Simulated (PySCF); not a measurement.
# BkH: one state, many levels of theory

State: septet, about 8.6 electrons in the 5f shell (Mulliken), real f orbitals that mix terms. Set-up: Bk cc-pVDZ-X2C, H cc-pVDZ-DK; spin-free X2C with a Gaussian nucleus (PySCF 2.14). De refers to Bk (5f9 7s2) + H in their high-spin ground configurations, without counterpoise correction. The functionals are run spin-unrestricted. A positive dipole means Bk(−)H(+).

```
       Level  Re (Å)  ωe (cm⁻¹)  De (eV)  μ (D)  CPU s a point (SCF and correlation, without the integrals)
        ROHF   2.031       1442      n/a  -1.65                                                         9.2
    ROHF-MP2   1.944       1522      n/a    n/a                                                          12
ROHF-SCS-MP2   1.962       1506      n/a    n/a                                                         n/a
         PBE   2.016       1298     1.85  -2.23                                                         5.9
      r²SCAN   2.004       1326     2.07  -2.25                                                         4.9
        PBE0   1.990       1344     1.83  -2.22                                                         9.4
         M06   1.989       1386     1.59  -2.09                                                         6.4
      M06-2X   1.965       1479     1.94  -1.77                                                         9.1
```

(1) What does the step from GGA to meta-GGA do here, going from PBE to r²SCAN?

(2) What does second-order correlation do here, going from ROHF to ROHF-MP2?

Correlated steps freeze 34 core orbitals. These are scalar-relativistic numbers at best; spin–orbit coupling would shift them, the dissociation energy most. With d or f electrons several states lie close, and the lowest PBE0 determinant need not be the measured ground state.

The whole job (state search and all levels along the bond) took about 20 min on 2 threads of Intel Xeon Platinum 8259CL @ 2.50GHz (shared host), peak memory 3.8 GiB.

Results:

(1) r²SCAN less PBE: -1.2 pm in Re, +2.2 % in ωe, +0.22 eV in De. 

(2) ROHF-MP2 less ROHF: -8.7 pm in Re, +5.5 % in ωe. Correlation nearly always deepens the well. The bond shortens, as is common for weak, ionic, metallic or heavy-atom bonds, where dispersion and the correlation of outer-core electrons can pull the atoms together.
